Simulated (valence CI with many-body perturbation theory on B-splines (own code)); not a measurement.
## Forbidden lines of Lr22+

Level of theory: valence CI with perturbative core correlation (CI+MBPT): three valence electrons over a frozen Dirac-Fock core [Xe] 4f14 5d10, a basis of 7 s, 7 p, 7 d, 7 f, 4 g, 2 h functions for each j, with the one-electron correlation potential Σ1 (screened to all orders), the two-electron term Σ2, the three-electron term Σ3, Breit, model QED; selected single and double excitations, second order for the rest, scaled by the run's own slope (own B-spline code, finite nucleus).

No measured spectrum was set against this ion. As an estimate, terms of the open shell hold to a few per cent of their energy, and close levels can change places; configurations with another count of f electrons can be misplaced by thousands of cm⁻¹. Excitations out of the core, of the other parity, are not computed and may begin above about 127 eV (a cautious bound); beyond it only levels of the ground parity were kept, without lifetimes.

Lines 1 to 43 of 43 in falling wavelength, among levels below 1021100 cm⁻¹, chosen from the decays that carry over 1 % of a level's rate. Wavelengths and rates use the calculated energies, so an error of 3000 cm⁻¹ moves a line at 8965 Å by 27 % and its rate by three times that or more. Electric multipoles are in the length gauge, E1 and E2 with the static RPA response of the core. S is in atomic units (e²a₀⁴ for E2 and M2, e²a₀⁶ for E3), for M1 in squared Bohr magnetons. Weak lines are less certain than strong ones. Lines between different terms over intervals too small for the method are left out, as are lines whose strength nearly cancels.

Levels are named by their leading jj configuration (3d3/2^4 stands for four electrons in 3d with j = 3/2), which in mixed levels can hold well under half, so a name can repeat and another be missing. Letters in brackets count levels of one name in rising energy.

```csv
λ vac (Å),Upper,Lower,Type,A (s⁻¹),S (a.u.)
8965,(5f5/2 5f7/2 6s) J=11/2 [b],(5f5/2 5f7/2 6s) J=13/2,M1,6.76e+00,2.17e+00
5805,(5f7/2^2 6s) J=13/2,(5f5/2 5f7/2 6s) J=11/2 [b],M1,1.78e+01,1.81e+00
5468,(5f5/2 5f7/2 6s) J=11/2 [b],(5f5/2 5f7/2 6s) J=9/2 [b],M1,2.34e+01,1.70e+00
5274,(5f5/2 5f7/2 6s) J=1/2,(5f5/2 5f7/2 6s) J=3/2 [a],M1,5.08e+01,5.53e-01
5183,(5f5/2 5f7/2 6s) J=13/2,(5f5/2 5f7/2 6s) J=11/2 [a],M1,1.61e+02,1.16e+01
4482,(5f5/2 5f7/2^2) J=17/2,(5f5/2 5f7/2^2) J=15/2,M1,7.28e+01,4.37e+00
4195,(5f7/2^2 6s) J=11/2,(5f5/2 5f7/2 6s) J=11/2 [b],M1,9.39e+01,3.08e+00
4119,(5f5/2 5f7/2^2) J=15/2,(5f5/2^2 5f7/2) J=15/2,M1,2.34e+02,9.69e+00
3728,(5f5/2 5f7/2 6s) J=11/2 [b],(5f5/2 5f7/2 6s) J=9/2 [a],M1,4.25e+01,9.80e-01
3644,(5f5/2 5f7/2 6s) J=11/2 [a],(5f5/2^2 6s) J=9/2,M1,6.25e+02,1.35e+01
3523,(5f7/2^2 6s) J=13/2,(5f5/2 5f7/2 6s) J=13/2,M1,1.32e+02,3.01e+00
3280,(5f5/2^2 6s) J=1/2,(5f5/2^2 6s) J=5/2,E2,2.96e-01,2.01e-01
3025,(5f5/2 5f7/2 6s) J=1/2,(5f5/2^2 6s) J=1/2,M1,2.19e+02,4.50e-01
2837,(5f7/2 6s^2) J=7/2,(5f5/2 6s^2) J=5/2,M1,5.07e+02,3.43e+00
2805,(5f5/2 5f7/2^2) J=15/2,(5f5/2^2 5f7/2) J=13/2,M1,3.96e+02,5.19e+00
2750,(5f5/2^2 6s) J=1/2,(5f5/2^2 6s) J=3/2,M1,2.83e+00,4.36e-03
2750,(5f5/2^2 6s) J=1/2,(5f5/2^2 6s) J=3/2,E2,6.28e-01,1.76e-01
2374,(5f7/2^2 6s) J=11/2,(5f5/2 5f7/2 6s) J=9/2 [b],M1,3.84e+02,2.29e+00
2146,(5f5/2 5f7/2^2) J=17/2,(5f5/2^2 5f7/2) J=15/2,M1,3.17e+02,2.09e+00
2098,(5f7/2^2 6s) J=13/2,(5f5/2 5f7/2 6s) J=11/2 [a],M1,6.27e+02,3.00e+00
1974,(5f7/2^2 6s) J=11/2,(5f5/2 5f7/2 6s) J=9/2 [a],M1,5.51e+02,1.88e+00
1842,(5f7/2^2 6s) J=11/2,(5f5/2 5f7/2 6s) J=11/2 [a],M1,5.54e+01,1.54e-01
1728,(5f5/2 5f7/2 6s) J=11/2 [b],(5f5/2^2 6s) J=9/2,M1,2.05e+01,4.70e-02
1648,(5f7/2^2 6s) J=1/2,(5f5/2 5f7/2 6s) J=1/2,M1,8.77e+02,2.91e-01
1441,(5f5/2 5f7/2 6s) J=1/2,(5f5/2^2 6s) J=3/2,M1,9.00e+01,1.99e-02
1413,(5f7/2^2 6s) J=1/2,(5f5/2 5f7/2 6s) J=3/2 [b],M1,1.25e+03,2.61e-01
1255,(5f7/2^2 6s) J=1/2,(5f5/2 5f7/2 6s) J=3/2 [a],M1,9.92e+02,1.46e-01
1224,(5f7/2^2 6s) J=11/2,(5f5/2^2 6s) J=9/2,M1,2.93e+01,2.38e-02
1067,(5f7/2^2 6s) J=1/2,(5f5/2^2 6s) J=1/2,M1,8.47e+01,7.62e-03
512.0,(6s^2 6p1/2) J=1/2,(5f5/2 6s^2) J=5/2,E2,6.34e+03,3.99e-01
304.0,(5f7/2 6s 6p3/2) J=11/2,(5f7/2 6s 6p1/2) J=9/2,M1,3.29e+05,4.11e+00
296.5,(5f5/2 6s 6p3/2) J=1/2,(5f5/2 6s 6p1/2) J=3/2,M1,3.29e+05,6.36e-01
292.6,(5f5/2 6s 6p3/2) J=9/2,(5f5/2 6s 6p1/2) J=7/2,M1,3.00e+05,2.79e+00
287.3,(5f7/2 6s 6p3/2) J=11/2,(5f7/2 6s 6p1/2) J=7/2 [a],E2,8.77e+04,1.84e+00
276.1,(5f5/2 6s 6p3/2) J=1/2,(5f5/2 6s 6p1/2) J=5/2 [a],E2,1.25e+05,3.58e-01
206.2,(5f5/2 6s 6p3/2) J=1/2,(5f5/2 5f7/2 6s) J=3/2 [a],E2,2.59e+05,1.72e-01
203.7,(5f7/2 6s 6p3/2) J=11/2,(5f7/2^2 6s) J=13/2,E2,7.59e+04,2.85e-01
203.1,(5f5/2 6s 6p3/2) J=9/2,(5f5/2 5f7/2 6s) J=13/2,E2,3.29e+05,1.01e+00
200.4,(5f5/2 6s 6p3/2) J=1/2,(5f5/2 5f7/2 6s) J=5/2 [a],E2,1.24e+05,7.17e-02
192.6,(5f7/2 6s 6p3/2) J=11/2,(5f5/2 5f7/2 6s) J=13/2,E2,2.90e+05,8.23e-01
188.8,(5f5/2 6s 6p3/2) J=1/2,(5f5/2^2 6s) J=5/2,E2,1.33e+05,5.72e-02
186.8,(5f5/2 6s 6p3/2) J=1/2,(5f5/2^2 6s) J=3/2,E2,1.22e+05,4.94e-02
185.7,(5f7/2 6s 6p3/2) J=11/2,(5f5/2 5f7/2 6s) J=11/2 [a],E2,5.73e+04,1.36e-01
```

Run time: the run behind this needed 2 min (wall time) on one thread of Intel Xeon at 2.3 GHz. The host was shared with other jobs.
